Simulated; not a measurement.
## Two structures, one formula

The two ends of one reaction step of CH6AlFS, singlet (PBE0-D4/def2-TZVP).

A:

```
atom    x (Å)    y (Å)    z (Å)
 Al1   0.0669   0.5091   0.3392
  S2   1.5496   1.6869  -0.7489
  C3  -1.4571  -0.2898  -0.5409
  F4   0.2068   0.4985   1.9879
  H5   1.5652  -1.3783   0.0946
  H6   1.1576  -1.6680   0.6573
  H7   2.2312   1.9794   0.3726
  H8  -2.2863   0.4217  -0.5995
  H9  -1.2153  -0.5922  -1.5631
 H10  -1.8186  -1.1675   0.0009
```

B:

Al1  (0.086, -0.603, 0.619)
S2  (1.809, 0.692, -0.770)
C3  (-1.536, -0.284, -0.419)
F4  (0.311, 0.339, 1.986)
H5  (2.734, 0.635, 0.204)
H6  (0.857, -1.994, 0.629)
H7  (1.372, 1.898, -0.366)
H8  (-1.780, 0.779, -0.502)
H9  (-1.458, -0.692, -1.432)
H10  (-2.396, -0.770, 0.052)
(Å)

Computed with an electronic-structure code (basis: def2-TZVPP); correlated methods freeze the cores. B3LYP uses VWN-RPA correlation.

(1) Which structure is lower at CCSD(T), and by how much? (To be estimated.)

The T1 diagnostic stays at or below 0.011.

Results:

(1) By the calculation: A, by 11.99 kcal/mol (electronic energy, against the other). By their contacts, A is a complex of CH₄AlFS ([CH3][Al]([F])[SH]) + H₂ and B is CH₆AlFS ([CH3][AlH]([F])[SH2]).

All methods give the same order:

```json
{"method": "SPW92", "E(B) − E(A) (kcal/mol)": "10.27"}
{"method": "PBE-D4", "E(B) − E(A) (kcal/mol)": "12.40"}
{"method": "BLYP-D4", "E(B) − E(A) (kcal/mol)": "12.44"}
{"method": "r2SCAN-D4", "E(B) − E(A) (kcal/mol)": "12.98"}
{"method": "B97M-V", "E(B) − E(A) (kcal/mol)": "10.31"}
{"method": "PBE0-D4", "E(B) − E(A) (kcal/mol)": "11.94"}
{"method": "B3LYP-D4", "E(B) − E(A) (kcal/mol)": "11.98"}
{"method": "r2SCAN0-D4", "E(B) − E(A) (kcal/mol)": "12.55"}
{"method": "BHLYP-D4", "E(B) − E(A) (kcal/mol)": "11.32"}
{"method": "CAM-B3LYP-D4", "E(B) − E(A) (kcal/mol)": "11.01"}
{"method": "wB97X-V", "E(B) − E(A) (kcal/mol)": "11.31"}
{"method": "wB97M-V", "E(B) − E(A) (kcal/mol)": "12.15"}
{"method": "B2PLYP", "E(B) − E(A) (kcal/mol)": "12.52"}
{"method": "PBE-QIDH", "E(B) − E(A) (kcal/mol)": "12.31"}
{"method": "RPA on PBE", "E(B) − E(A) (kcal/mol)": "10.54"}
{"method": "HF", "E(B) − E(A) (kcal/mol)": "10.94"}
{"method": "MP2", "E(B) − E(A) (kcal/mol)": "13.65"}
{"method": "CCSD", "E(B) − E(A) (kcal/mol)": "11.51"}
{"method": "CCSD(T)", "E(B) − E(A) (kcal/mol)": "11.99"}
```

Labels in which every atom is bracketed show which atoms are joined, not bond orders.

For scale, one of the runs: CCSD(T)/def2-TZVPP, 230 basis functions, launched by `dft run in.yaml --threads 4 --pin off --events-out ev --progress --plain --max-ram 9574MiB`. The run took 61 s on 4 CPU threads of an Arm Neoverse V2 (shared host), with 3.8 GiB of host memory at its peak.
